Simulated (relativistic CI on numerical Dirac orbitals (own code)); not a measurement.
**What each ingredient does to the levels of Np VII**

Base calculation: Dirac-Coulomb-Breit CI, orbitals from a KLI potential per configuration, model QED (radiative potential, 1s self-energy scaled to tabulated hydrogen-like ionisation energies), unscaled Slater integrals.

CI space (outside the closed core [Xe] 4f14 5d10): 5f 6s2 6p6, 5f2 6s2 6p5, 6s2 6p6 6d, 5f 6s2 6p5 6d, 6s2 6p6 7s, 6s2 6p6 5g, 6s2 6p6 7p, 5f 6s2 6p5 6f, 5f 6s 6p6 6d, 5f 6s2 6p5 7s, 6s2 6p6 7d, 6s2 6p6 6f, 6s2 6p6 8s. Double excitations out of closed p, d and f shells are left out; levels of such configurations are missing from the list, as are those of other unlisted configurations, and high levels can miss mixing partners.

The lowest level and the first level of each name with at least 55 % of one term (blank where a level has no safe partner in the second run):

```
               Level  Base (cm⁻¹)  Shift (cm⁻¹)
  5f 6s2 6p6 2F°_5/2          0.0           0.0
  5f 6s2 6p6 2F°_7/2       8833.1         +23.4
 5f2 6s2 6p5 4G°_5/2      77830.4        +655.3
 5f2 6s2 6p5 4G°_7/2      83006.6        +526.8
 5f2 6s2 6p5 4G°_9/2      89458.1        +405.2
5f2 6s2 6p5 4I°_13/2      94240.6        -144.9
 5f2 6s2 6p5 4D°_1/2      94316.1        +346.5
5f2 6s2 6p5 4G°_11/2      95887.8        +185.7
5f2 6s2 6p5 4I°_15/2      97956.6        -156.2
5f2 6s2 6p5 2H°_11/2     106165.6         -72.5
5f2 6s2 6p5 4H°_13/2     111355.2         -16.5
5f2 6s2 6p5 2K°_15/2     115134.3        -345.1
 5f2 6s2 6p5 2F°_7/2     122388.7        -240.9
5f2 6s2 6p5 2I°_13/2     130855.7        -358.0
   6s2 6p6 6d 2D_3/2     132031.5       +5231.2
   6s2 6p6 6d 2D_5/2     143097.1       +4932.8
5f 6s2 6p5 6d 4G_5/2     196020.0              
5f 6s2 6p5 6d 4G_7/2     203622.5
```

At this charge configurations can still be misplaced by up to about 7 % of their energy. Levels and lines within the n = 5 or 6 shells can be off by up to 10 % or somewhat more, and those that change n by about 2 %, since core polarisation is missing. Levels that differ in their count of f electrons can be misplaced by several ten thousand cm⁻¹, since the correlation energy of f electrons is missing or only estimated; rates across such gaps can be off by orders of magnitude.

(1) One thing was changed in a second run, which moved the levels as shown. Which?
A. only the first 3 configurations
B. QED terms removed
C. Breit term removed

## Answers

(1) A. Only the first 3 configurations. With fewer configurations the levels that remain lose their mixing partners.

LS names give the leading component of a level, which can be under half, so a name can repeat, a term be missing and a line seem to break the LS rules.

Timing: of two timed runs behind this, the shorter took 0.28 s of wall time and the longer 1.3 s, on one thread of Intel Xeon 6975P-C (Granite Rapids). The hosts were shared with other jobs, which can slow a run.
